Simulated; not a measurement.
Species: No. Configuration: [Rn] 5f14 7s2 (the NIST ground configuration). All-electron calculation, Dirac Kohn-Sham, Slater X-alpha with alpha = 0.759, spin-unpolarised, spherical densities, finite nucleus; Fermi nuclear charge, rms radius 5.9 fm (estimated from 0.836 A^(1/3) + 0.57 fm). Program: a radial shooting solver on a logarithmic mesh with Libxc functionals.

X-ray form factor f0, the Fourier transform of the density (f0(0) = 102):

sin(theta)/lambda (1/angstrom)  f0 (electrons)
0.05                                   100.555
0.1                                     97.017
0.15                                    92.574
0.2                                     87.791
0.25                                    82.908
0.3                                     78.111
0.4                                     69.327
0.5                                     61.971
0.6                                     55.948
0.8                                     46.812
1                                       40.193
1.25                                    33.942
1.5                                     28.924
2                                       21.192

Run time: the run behind this took 0.23 s of wall time on one thread (processor not recorded).
